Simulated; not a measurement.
A short molecular-dynamics run on CH9B2NSi, SMILES `BCB(N)[SiH3]`.

```yaml
crystal:
  periodic: [false, false, false]
  atoms:
    - {symbol: B, position_ang: [-1.913020, -0.532207, 0.501835]}
    - {symbol: C, position_ang: [-0.888848, -0.900070, -0.585825]}
    - {symbol: B, position_ang: [0.407828, -0.182704, 0.016608]}
    - {symbol: N, position_ang: [0.996197, -0.699149, 1.168720]}
    - {symbol: Si, position_ang: [1.173891, 1.487973, -0.825794]}
    - {symbol: H, position_ang: [-2.491891, 0.517066, 0.479768]}
    - {symbol: H, position_ang: [-2.084052, -1.252042, 1.446530]}
    - {symbol: H, position_ang: [-1.107851, -0.485019, -1.570862]}
    - {symbol: H, position_ang: [-0.686918, -1.973209, -0.652338]}
    - {symbol: H, position_ang: [1.816371, -0.302720, 1.595729]}
    - {symbol: H, position_ang: [0.649369, -1.516618, 1.647206]}
    - {symbol: H, position_ang: [2.333533, 2.036343, -0.060499]}
    - {symbol: H, position_ang: [0.140907, 2.559355, -0.917001]}
    - {symbol: H, position_ang: [1.641684, 1.213602, -2.215278]}
basis:
  gaussian: {orbitals: "6-31G*"}
hamiltonian: {xc: {name: r2SCAN}, dispersion: d3bjatm}
md: {timestep: 1 fs, n_steps: 50, ensemble: nvt_nose_hoover, temperature: 300, initial_velocities: maxwell_boltzmann, seed: 613}
```

```sh
$ dft run in.yaml --threads 4 --pin off --events-out ev --progress --plain --max-ram 10444MiB
```

```json
{"step": "0", "time (fs)": "0.0", "potential energy (eV)": "-11900.4713", "kinetic (eV)": "0.4653", "T (K)": "300", "conserved (eV)": "-11900.0060"}
{"step": "1", "time (fs)": "1.0", "potential energy (eV)": "-11900.4460", "kinetic (eV)": "0.4417", "T (K)": "285", "conserved (eV)": "-11900.0043"}
{"step": "2", "time (fs)": "2.0", "potential energy (eV)": "-11900.3953", "kinetic (eV)": "0.3930", "T (K)": "253", "conserved (eV)": "-11900.0023"}
{"step": "3", "time (fs)": "3.0", "potential energy (eV)": "-11900.3479", "kinetic (eV)": "0.3456", "T (K)": "223", "conserved (eV)": "-11900.0024"}
{"step": "4", "time (fs)": "4.0", "potential energy (eV)": "-11900.3048", "kinetic (eV)": "0.3018", "T (K)": "195", "conserved (eV)": "-11900.0030"}
{"step": "5", "time (fs)": "5.0", "potential energy (eV)": "-11900.2576", "kinetic (eV)": "0.2552", "T (K)": "165", "conserved (eV)": "-11900.0025"}
{"step": "6", "time (fs)": "6.0", "potential energy (eV)": "-11900.2141", "kinetic (eV)": "0.2128", "T (K)": "137", "conserved (eV)": "-11900.0014"}
{"step": "7", "time (fs)": "7.0", "potential energy (eV)": "-11900.1900", "kinetic (eV)": "0.1891", "T (K)": "122", "conserved (eV)": "-11900.0011"}
{"step": "8", "time (fs)": "8.0", "potential energy (eV)": "-11900.1899", "kinetic (eV)": "0.1884", "T (K)": "121", "conserved (eV)": "-11900.0019"}
{"step": "9", "time (fs)": "9.0", "potential energy (eV)": "-11900.2024", "kinetic (eV)": "0.2000", "T (K)": "129", "conserved (eV)": "-11900.0028"}
{"step": "10", "time (fs)": "10.0", "potential energy (eV)": "-11900.2132", "kinetic (eV)": "0.2108", "T (K)": "136", "conserved (eV)": "-11900.0030"}
{"step": "11", "time (fs)": "11.0", "potential energy (eV)": "-11900.2194", "kinetic (eV)": "0.2174", "T (K)": "140", "conserved (eV)": "-11900.0027"}
{"step": "12", "time (fs)": "12.0", "potential energy (eV)": "-11900.2260", "kinetic (eV)": "0.2246", "T (K)": "145", "conserved (eV)": "-11900.0024"}
{"step": "13", "time (fs)": "13.0", "potential energy (eV)": "-11900.2375", "kinetic (eV)": "0.2361", "T (K)": "152", "conserved (eV)": "-11900.0026"}
{"step": "14", "time (fs)": "14.0", "potential energy (eV)": "-11900.2502", "kinetic (eV)": "0.2483", "T (K)": "160", "conserved (eV)": "-11900.0033"}
{"step": "15", "time (fs)": "15.0", "potential energy (eV)": "-11900.2540", "kinetic (eV)": "0.2522", "T (K)": "163", "conserved (eV)": "-11900.0036"}
{"step": "16", "time (fs)": "16.0", "potential energy (eV)": "-11900.2448", "kinetic (eV)": "0.2438", "T (K)": "157", "conserved (eV)": "-11900.0031"}
{"step": "17", "time (fs)": "17.0", "potential energy (eV)": "-11900.2298", "kinetic (eV)": "0.2299", "T (K)": "148", "conserved (eV)": "-11900.0024"}
{"step": "18", "time (fs)": "18.0", "potential energy (eV)": "-11900.2198", "kinetic (eV)": "0.2208", "T (K)": "142", "conserved (eV)": "-11900.0019"}
{"step": "19", "time (fs)": "19.0", "potential energy (eV)": "-11900.2228", "kinetic (eV)": "0.2242", "T (K)": "145", "conserved (eV)": "-11900.0018"}
{"step": "20", "time (fs)": "20.0", "potential energy (eV)": "-11900.2395", "kinetic (eV)": "0.2402", "T (K)": "155", "conserved (eV)": "-11900.0028"}
{"step": "21", "time (fs)": "21.0", "potential energy (eV)": "-11900.2539", "kinetic (eV)": "0.2536", "T (K)": "164", "conserved (eV)": "-11900.0043"}
{"step": "22", "time (fs)": "22.0", "potential energy (eV)": "-11900.2451", "kinetic (eV)": "0.2456", "T (K)": "158", "conserved (eV)": "-11900.0041"}
{"step": "23", "time (fs)": "23.0", "potential energy (eV)": "-11900.2175", "kinetic (eV)": "0.2203", "T (K)": "142", "conserved (eV)": "-11900.0022"}
{"step": "24", "time (fs)": "24.0", "potential energy (eV)": "-11900.1978", "kinetic (eV)": "0.2018", "T (K)": "130", "conserved (eV)": "-11900.0014"}
{"step": "25", "time (fs)": "25.0", "potential energy (eV)": "-11900.1978", "kinetic (eV)": "0.2013", "T (K)": "130", "conserved (eV)": "-11900.0024"}
{"step": "26", "time (fs)": "26.0", "potential energy (eV)": "-11900.2039", "kinetic (eV)": "0.2070", "T (K)": "133", "conserved (eV)": "-11900.0033"}
{"step": "27", "time (fs)": "27.0", "potential energy (eV)": "-11900.2017", "kinetic (eV)": "0.2056", "T (K)": "133", "conserved (eV)": "-11900.0030"}
{"step": "28", "time (fs)": "28.0", "potential energy (eV)": "-11900.1959", "kinetic (eV)": "0.2014", "T (K)": "130", "conserved (eV)": "-11900.0019"}
{"step": "29", "time (fs)": "29.0", "potential energy (eV)": "-11900.2024", "kinetic (eV)": "0.2086", "T (K)": "134", "conserved (eV)": "-11900.0018"}
{"step": "30", "time (fs)": "30.0", "potential energy (eV)": "-11900.2218", "kinetic (eV)": "0.2271", "T (K)": "146", "conserved (eV)": "-11900.0033"}
{"step": "31", "time (fs)": "31.0", "potential energy (eV)": "-11900.2327", "kinetic (eV)": "0.2378", "T (K)": "153", "conserved (eV)": "-11900.0043"}
{"step": "32", "time (fs)": "32.0", "potential energy (eV)": "-11900.2201", "kinetic (eV)": "0.2264", "T (K)": "146", "conserved (eV)": "-11900.0037"}
{"step": "33", "time (fs)": "33.0", "potential energy (eV)": "-11900.1922", "kinetic (eV)": "0.2008", "T (K)": "129", "conserved (eV)": "-11900.0021"}
{"step": "34", "time (fs)": "34.0", "potential energy (eV)": "-11900.1728", "kinetic (eV)": "0.1831", "T (K)": "118", "conserved (eV)": "-11900.0011"}
{"step": "35", "time (fs)": "35.0", "potential energy (eV)": "-11900.1757", "kinetic (eV)": "0.1855", "T (K)": "120", "conserved (eV)": "-11900.0021"}
{"step": "36", "time (fs)": "36.0", "potential energy (eV)": "-11900.1869", "kinetic (eV)": "0.1960", "T (K)": "126", "conserved (eV)": "-11900.0035"}
{"step": "37", "time (fs)": "37.0", "potential energy (eV)": "-11900.1860", "kinetic (eV)": "0.1960", "T (K)": "126", "conserved (eV)": "-11900.0033"}
{"step": "38", "time (fs)": "38.0", "potential energy (eV)": "-11900.1749", "kinetic (eV)": "0.1866", "T (K)": "120", "conserved (eV)": "-11900.0024"}
{"step": "39", "time (fs)": "39.0", "potential energy (eV)": "-11900.1659", "kinetic (eV)": "0.1783", "T (K)": "115", "conserved (eV)": "-11900.0024"}
{"step": "40", "time (fs)": "40.0", "potential energy (eV)": "-11900.1603", "kinetic (eV)": "0.1734", "T (K)": "112", "conserved (eV)": "-11900.0024"}
{"step": "41", "time (fs)": "41.0", "potential energy (eV)": "-11900.1577", "kinetic (eV)": "0.1719", "T (K)": "111", "conserved (eV)": "-11900.0020"}
{"step": "42", "time (fs)": "42.0", "potential energy (eV)": "-11900.1631", "kinetic (eV)": "0.1780", "T (K)": "115", "conserved (eV)": "-11900.0020"}
{"step": "43", "time (fs)": "43.0", "potential energy (eV)": "-11900.1765", "kinetic (eV)": "0.1919", "T (K)": "124", "conserved (eV)": "-11900.0025"}
{"step": "44", "time (fs)": "44.0", "potential energy (eV)": "-11900.1916", "kinetic (eV)": "0.2077", "T (K)": "134", "conserved (eV)": "-11900.0027"}
{"step": "45", "time (fs)": "45.0", "potential energy (eV)": "-11900.2046", "kinetic (eV)": "0.2219", "T (K)": "143", "conserved (eV)": "-11900.0025"}
{"step": "46", "time (fs)": "46.0", "potential energy (eV)": "-11900.2188", "kinetic (eV)": "0.2376", "T (K)": "153", "conserved (eV)": "-11900.0021"}
{"step": "47", "time (fs)": "47.0", "potential energy (eV)": "-11900.2402", "kinetic (eV)": "0.2601", "T (K)": "168", "conserved (eV)": "-11900.0022"}
{"step": "48", "time (fs)": "48.0", "potential energy (eV)": "-11900.2661", "kinetic (eV)": "0.2865", "T (K)": "185", "conserved (eV)": "-11900.0030"}
{"step": "49", "time (fs)": "49.0", "potential energy (eV)": "-11900.2850", "kinetic (eV)": "0.3070", "T (K)": "198", "conserved (eV)": "-11900.0031"}
{"step": "50", "time (fs)": "50.0", "potential energy (eV)": "-11900.2963", "kinetic (eV)": "0.3207", "T (K)": "207", "conserved (eV)": "-11900.0022"}
```

Velocities are drawn at the set temperature; a run this short doesn't reach equilibrium.

Frames (Å, forces in eV/Å):

```xyz
14
time=0.0 fs
B    -1.913   -0.532    0.502   -0.042    0.034    0.067
C    -0.889   -0.900   -0.586    0.021   -0.035   -0.041
B     0.408   -0.183    0.017   -0.112    0.167   -0.248
N     0.996   -0.699    1.169    0.020    0.001    0.054
Si    1.174    1.488   -0.826   -0.023   -0.063    0.049
H    -2.492    0.517    0.480   -0.033    0.071    0.010
H    -2.084   -1.252    1.447   -0.010   -0.047    0.074
H    -1.108   -0.485   -1.571   -0.035    0.038   -0.144
H    -0.687   -1.973   -0.652    0.025   -0.148   -0.024
H     1.816   -0.303    1.596    0.212    0.084    0.130
H     0.649   -1.517    1.647   -0.084   -0.223    0.139
H     2.334    2.036   -0.060    0.058    0.048    0.014
H     0.141    2.559   -0.917   -0.022    0.055   -0.020
H     1.642    1.214   -2.215    0.025    0.017   -0.059
14
time=4.0 fs
B    -1.910   -0.540    0.512   -0.013    0.320   -0.310
C    -0.871   -0.917   -0.576   -0.619    0.266   -0.521
B     0.401   -0.159   -0.001    0.622   -0.930    1.206
N     0.991   -0.712    1.181   -0.652    0.455   -0.900
Si    1.178    1.499   -0.828   -0.047    0.201    0.436
H    -2.389    0.569    0.470   -0.026   -0.158    0.224
H    -2.184   -1.283    1.424    0.068    0.099   -0.089
H    -1.068   -0.501   -1.571   -0.272    0.300    0.052
H    -0.770   -1.986   -0.735    0.487   -0.469    0.364
H     1.857   -0.350    1.562   -0.204   -0.183    0.306
H     0.541   -1.488    1.674    0.552    0.214   -0.097
H     2.387    2.036   -0.049   -0.474   -0.154   -0.469
H     0.122    2.558   -0.962    0.180    0.002    0.164
H     1.500    1.155   -2.223    0.399    0.037   -0.365
14
time=8.0 fs
B    -1.907   -0.543    0.519    0.144    0.240   -0.532
C    -0.861   -0.933   -0.573   -0.828   -0.674   -0.804
B     0.401   -0.148   -0.003    0.672   -1.240    1.400
N     0.979   -0.720    1.183   -0.008    1.055   -0.986
Si    1.183    1.511   -0.828   -0.536   -0.461   -0.693
H    -2.292    0.601    0.492   -0.112   -0.129    0.281
H    -2.273   -1.300    1.390    0.145    0.160   -0.125
H    -1.065   -0.479   -1.562   -0.232    0.041    0.311
H    -0.784   -2.046   -0.763    0.450    1.002    0.548
H     1.871   -0.416    1.574   -0.488   -0.067    0.124
H     0.500   -1.445    1.694    0.206   -0.405    0.092
H     2.382    2.018   -0.099    0.057    0.104   -0.196
H     0.128    2.560   -0.983    0.132    0.107    0.237
H     1.415    1.106   -2.272    0.397    0.266    0.344
14
time=12.0 fs
B    -1.902   -0.543    0.518    0.370    0.092   -0.614
C    -0.861   -0.953   -0.578   -0.663    1.620    0.530
B     0.411   -0.154    0.014   -0.026   -0.648    0.327
N     0.966   -0.719    1.176   -0.352   -0.327    0.358
Si    1.184    1.520   -0.831   -0.907   -1.021   -0.975
H    -2.212    0.615    0.555   -0.166    0.054    0.144
H    -2.342   -1.297    1.340    0.096   -0.051    0.093
H    -1.098   -0.447   -1.517   -0.127   -0.089   -0.246
H    -0.730   -2.003   -0.719    0.372   -0.905   -0.071
H     1.836   -0.485    1.612    0.397    0.559    0.148
H     0.498   -1.447    1.716    0.090   -0.113   -0.438
H     2.387    2.016   -0.177    0.601    0.323    0.156
H     0.152    2.578   -0.969   -0.033    0.213    0.210
H     1.390    1.094   -2.278    0.346    0.293    0.378
14
time=16.0 fs
B    -1.892   -0.542    0.509    0.023    0.074    0.038
C    -0.869   -0.957   -0.578    0.200    0.486    0.522
B     0.420   -0.168    0.035   -0.689    0.406   -1.063
N     0.951   -0.720    1.173    1.336   -0.550    1.933
Si    1.180    1.524   -0.839   -0.108   -0.408    0.313
H    -2.155    0.632    0.638   -0.078   -0.129   -0.114
H    -2.394   -1.298    1.301    0.160   -0.040    0.036
H    -1.148   -0.433   -1.502    0.179   -0.395   -0.247
H    -0.627   -2.037   -0.677   -0.333    0.536   -0.231
H     1.828   -0.481    1.658   -0.614    0.318   -0.518
H     0.506   -1.476    1.682   -0.108   -0.285   -0.268
H     2.463    2.055   -0.242   -0.264   -0.079   -0.109
H     0.174    2.625   -0.923    0.031    0.011    0.133
H     1.418    1.124   -2.238    0.263    0.056   -0.424
14
time=20.0 fs
B    -1.882   -0.539    0.500   -0.411    0.000    0.713
C    -0.875   -0.953   -0.572    0.849    0.250   -0.129
B     0.420   -0.178    0.043   -0.658    0.723   -1.155
N     0.947   -0.727    1.188   -0.415   -0.790    0.415
Si    1.176    1.525   -0.846    0.388   -0.029    0.431
H    -2.111    0.633    0.706   -0.063   -0.114   -0.282
H    -2.423   -1.304    1.266    0.206   -0.001   -0.035
H    -1.172   -0.473   -1.521    0.336   -0.302   -0.016
H    -0.568   -2.020   -0.668   -0.642    0.447   -0.176
H     1.768   -0.421    1.654    0.710    0.337    0.506
H     0.507   -1.542    1.607    0.257   -0.040    0.075
H     2.507    2.085   -0.318   -0.608   -0.291   -0.023
H     0.202    2.673   -0.857    0.095   -0.222   -0.011
H     1.483    1.165   -2.250   -0.044    0.032   -0.314
14
time=24.0 fs
B    -1.877   -0.537    0.501   -0.336   -0.060    0.605
C    -0.871   -0.944   -0.567    0.634    1.064   -0.419
B     0.412   -0.178    0.035   -0.023    0.323   -0.175
N     0.942   -0.741    1.210    0.408    0.640   -0.292
Si    1.174    1.527   -0.851    0.121   -0.410   -0.491
H    -2.077    0.620    0.734   -0.157    0.208   -0.198
H    -2.423   -1.314    1.230    0.041   -0.155    0.148
H    -1.150   -0.553   -1.549    0.133    0.295   -0.147
H    -0.595   -1.967   -0.686   -0.151   -1.279    0.023
H     1.758   -0.332    1.693   -0.764   -0.743   -0.161
H     0.543   -1.616    1.545    0.460    0.171    0.391
H     2.473    2.076   -0.392    0.186   -0.044    0.452
H     0.240    2.692   -0.793   -0.107   -0.111   -0.139
H     1.540    1.213   -2.302   -0.445    0.100    0.403
14
time=28.0 fs
B    -1.877   -0.535    0.510   -0.175    0.145    0.257
C    -0.858   -0.927   -0.568    0.458   -1.471   -1.186
B     0.403   -0.173    0.024    0.629   -0.317    0.760
N     0.939   -0.750    1.227   -0.961    0.492   -1.695
Si    1.173    1.526   -0.859   -0.054   -0.382   -0.246
H    -2.067    0.632    0.732   -0.186    0.021   -0.049
H    -2.414   -1.344    1.213    0.024   -0.017    0.117
H    -1.105   -0.595   -1.591    0.013    0.409    0.242
H    -0.657   -2.038   -0.696   -0.272    0.931    0.439
H     1.682   -0.326    1.732    0.698    0.091    0.528
H     0.643   -1.668    1.536    0.050    0.082    0.247
H     2.462    2.058   -0.402    0.471    0.022    0.575
H     0.263    2.694   -0.749   -0.248    0.036   -0.164
H     1.535    1.274   -2.305   -0.449   -0.043    0.174
14
time=32.0 fs
B    -1.879   -0.531    0.523    0.181    0.297   -0.274
C    -0.840   -0.924   -0.583   -0.475   -0.439   -0.401
B     0.402   -0.173    0.024    0.696   -0.564    0.806
N     0.929   -0.752    1.229    0.604    0.612    0.015
Si    1.171    1.523   -0.867    0.336    0.288    1.083
H    -2.085    0.646    0.722   -0.178   -0.230    0.070
H    -2.400   -1.375    1.213    0.119    0.213   -0.004
H    -1.059   -0.577   -1.603   -0.132    0.293    0.163
H    -0.752   -2.015   -0.648    0.250   -0.083    0.094
H     1.662   -0.329    1.817   -0.370   -0.108   -0.663
H     0.750   -1.702    1.560   -0.417    0.320   -0.271
H     2.505    2.037   -0.333   -0.424   -0.296    0.050
H     0.252    2.698   -0.729   -0.060   -0.099   -0.119
H     1.465    1.327   -2.289   -0.130   -0.203   -0.549
14
time=36.0 fs
B    -1.878   -0.523    0.532    0.586    0.152   -0.829
C    -0.828   -0.926   -0.602   -0.786    0.527    0.764
B     0.411   -0.180    0.034    0.226   -0.443    0.117
N     0.923   -0.748    1.230    0.418    0.305    0.095
Si    1.171    1.522   -0.870    0.108    0.161    0.891
H    -2.130    0.633    0.722   -0.160    0.054    0.119
H    -2.370   -1.379    1.216    0.069    0.080    0.105
H    -1.032   -0.517   -1.594   -0.209   -0.055   -0.126
H    -0.815   -2.005   -0.587    0.416   -0.605   -0.393
H     1.619   -0.333    1.830    0.353    0.453   -0.210
H     0.797   -1.699    1.550   -0.680   -0.157   -0.237
H     2.496    1.977   -0.252   -0.458   -0.191   -0.283
H     0.231    2.688   -0.726    0.083   -0.132   -0.027
H     1.372    1.353   -2.338    0.035   -0.147    0.015
14
time=40.0 fs
B    -1.870   -0.513    0.530    0.475   -0.004   -0.768
C    -0.825   -0.924   -0.613   -0.789   -0.548    0.897
B     0.423   -0.193    0.045   -0.280    0.073   -0.795
N     0.923   -0.742    1.231    0.446    0.040    0.307
Si    1.171    1.521   -0.868   -0.886   -0.621    0.006
H    -2.198    0.623    0.738    0.026    0.050   -0.050
H    -2.328   -1.369    1.233    0.085   -0.003    0.133
H    -1.034   -0.466   -1.594   -0.068   -0.444    0.131
H    -0.817   -2.055   -0.583    0.296    1.058   -0.583
H     1.618   -0.282    1.806    0.182   -0.135   -0.074
H     0.748   -1.705    1.507   -0.232    0.253    0.120
H     2.431    1.892   -0.207    0.522    0.261   -0.073
H     0.220    2.661   -0.727    0.006    0.089    0.088
H     1.284    1.357   -2.386    0.216   -0.071    0.662
14
time=44.0 fs
B    -1.855   -0.502    0.517   -0.035   -0.247   -0.123
C    -0.832   -0.925   -0.613   -0.524    1.131    0.681
B     0.431   -0.206    0.046   -0.425    0.581   -1.092
N     0.926   -0.734    1.236    0.386    0.358    0.000
Si    1.167    1.517   -0.866   -0.911   -0.786    0.634
H    -2.261    0.618    0.745    0.282   -0.158   -0.287
H    -2.271   -1.357    1.269    0.185    0.117   -0.026
H    -1.048   -0.472   -1.584   -0.001   -0.075   -0.133
H    -0.774   -1.995   -0.662    0.148   -0.827   -0.220
H     1.646   -0.249    1.773   -0.147   -0.701   -0.034
H     0.663   -1.681    1.485    0.174    0.191    0.592
H     2.430    1.841   -0.178    0.483    0.340   -0.193
H     0.211    2.646   -0.715    0.001    0.173    0.155
H     1.228    1.349   -2.348    0.385   -0.096    0.046
14
time=48.0 fs
B    -1.841   -0.496    0.503   -0.288   -0.693    0.381
C    -0.846   -0.917   -0.605    0.007   -0.325   -0.569
B     0.434   -0.210    0.033   -0.122    0.604   -0.459
N     0.933   -0.723    1.239   -0.622   -0.137   -0.884
Si    1.158    1.509   -0.860   -0.027   -0.324    1.537
H    -2.286    0.597    0.711    0.206    0.177   -0.313
H    -2.188   -1.330    1.304    0.096    0.042    0.052
H    -1.062   -0.489   -1.589    0.054    0.292   -0.053
H    -0.709   -2.007   -0.771   -0.128    0.323    0.452
H     1.678   -0.300    1.748    0.578   -0.006    0.461
H     0.597   -1.628    1.545    0.160    0.056    0.480
H     2.493    1.838   -0.181   -0.421    0.113   -0.557
H     0.204    2.653   -0.681    0.154   -0.035    0.092
H     1.229    1.326   -2.305    0.352   -0.088   -0.621
14
time=50.0 fs
B    -1.835   -0.496    0.497   -0.302   -0.709    0.512
C    -0.853   -0.912   -0.603    0.277   -0.943   -1.409
B     0.435   -0.210    0.023    0.020    0.456   -0.027
N     0.934   -0.718    1.237    0.360    0.080    0.036
Si    1.153    1.504   -0.854    0.248   -0.220    1.054
H    -2.285    0.593    0.675    0.097    0.302   -0.261
H    -2.140   -1.313    1.323    0.004   -0.032    0.159
H    -1.067   -0.484   -1.597    0.101    0.242    0.239
H    -0.680   -2.017   -0.808   -0.287    0.939    0.710
H     1.727   -0.329    1.763   -0.524   -0.315   -0.411
H     0.574   -1.598    1.606    0.134    0.252    0.130
H     2.509    1.845   -0.212   -0.529    0.054   -0.489
H     0.208    2.657   -0.658    0.171   -0.112    0.030
H     1.250    1.308   -2.314    0.229    0.005   -0.273
```

It took 53 s on 4 threads of an INTEL XEON PLATINUM 8581C on a shared host, with 0.61 GiB of host memory at the peak.

Hardware for the timed runs behind this: 4 threads of Intel Xeon Platinum 8581C. The machines were shared, and the program was a development build.
